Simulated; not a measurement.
`F[SiH]([AlH2])[AlH][Cl]` + H–F → `F[SiH](F)[AlH2]` + `[AlH2][Cl]`  (cleavage of the Si–Al bond)

Isolated molecules relaxed with PBE0-D4/def2-TZVP; ΔE leaves out vibrations. CBS: MP2 limit from def2 TZ/QZ plus the TZ coupled-cluster correction, frozen cores. This one scheme is used for every species. Functionals use def2-TZVPP. One conformer a species, not always the lowest. Close contacts that the SMILES don't draw, and that count in the energies: Cl···Al 2.51 Å in `F[SiH]([AlH2])[AlH][Cl]`.

| species | r2SCANh-D4 energy (Eh) |
| --- | --- |
| `F[SiH]([AlH2])[AlH][Cl]` | -1336.82792 |
| H–F | -100.44149 |
| `F[SiH](F)[AlH2]` | -733.47236 |
| `[AlH2][Cl]` | -703.84034 |

Q: Work out ΔE.

A: ΔE = (-733.47236) + (-703.84034) − (-1336.82792) − (-100.44149) = -0.04329 Eh = -113.7 kJ/mol. CCSD(T)/CBS gives -118.9 kJ/mol.

Largest T1 diagnostic among the species: 0.013.

Leaving LDA and LC-ωPBE aside and taking each functional with its dispersion term where it has one, the values, not all of them listed here, spread over 50.9 kJ/mol, from CAM-B3LYP-D4 to PBE-D4. LDA lies +16.3 kJ/mol from PBE without D4. In def2-TZVPP, CCSD(T) changes the Hartree–Fock value by +58.3 kJ/mol (the triples alone add +9.3 kJ/mol) and MP2 changes it by +54.4 kJ/mol. The D4 term adds +14.0 kJ/mol with B3LYP and +7.5 kJ/mol with PBE0; it sums over pairs of atoms, weighted by their polarisabilities, and B3LYP, whose exchange is more repulsive, gets the larger term.

B3LYP here is the variant with VWN-RPA as its local correlation; programs differ in this.

Wall times of runs on species here (2 to 9 atoms): PBE-D4/def2-TZVPP single point (4 runs), 0.2 to 6.6 s each; LC-wPBE/def2-TZVPP single point (3 runs), 0.55 to 8 s each; r2SCANh-D4/def2-TZVPP single point (4 runs), 0.45 to 11 s each; PBE0-D4/def2-TZVP vibrational analysis (4 runs), 1.2 s to 3.3 min each. They ran on 2 to 4 threads of various Arm Neoverse and Intel Xeon processors (where recorded). Some hosts were shared with other jobs. The program was a development build.
